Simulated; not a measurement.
Family: H-ended zinc-blende InSb [110] rods of face-fused cages. The rods are polar: the dipole, mostly along the rod axis, grows from 8 D at 2 cages to 55 D at 10, so the levels shift with the built-in field as well as with confinement. Gas-phase values, no solvent. Each species was relaxed from one start; no search for lower structures was made at this level. In the def2 sets, heavy atoms carry core potentials.

All values below come from PBE-D3(BJ)/def2-SVP.

```tsv
species	HOMO–LUMO gap (eV)	LUMO (eV)
In7Sb7H20 rod of 2 cages	[?]	-2.74
In11Sb11H28 rod of 4 cages	1.97	-3.26
In15Sb15H36 rod of 6 cages	1.37	[?]
In19Sb19H44 rod of 8 cages	0.93	-3.84
In23Sb23H52 rod of 10 cages	0.56	-4.04
```

Question: Fill in the missing entries.

Answer: 
- In7Sb7H20 rod of 2 cages, HOMO–LUMO gap (eV): 2.90
- In15Sb15H36 rod of 6 cages, LUMO (eV): -3.60
